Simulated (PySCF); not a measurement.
hafnium atom (Hf), triplet (core potentials on Hf).

PySCF was given this input:
```python
from pyscf import gto, scf

mol = gto.Mole()
mol.atom = '''
    Hf    0.000000    0.000000    0.000000
'''
mol.basis = 'def2-tzvp'
mol.ecp = {'Hf': 'def2-tzvp'}
mol.charge = 0
mol.spin = 2
mol.verbose = 4
mol.build()

mf = scf.UHF(mol)
mf.kernel()
mf.analyze()
```

### Question
What does this run give for the number of basis functions, total energy?

### Answer

number of basis functions: 40
total energy: -47.3679 hartree (without the core electrons that the potential replaces)

The energy belongs to the state on which the SCF converged, which isn't shown to be the lowest.
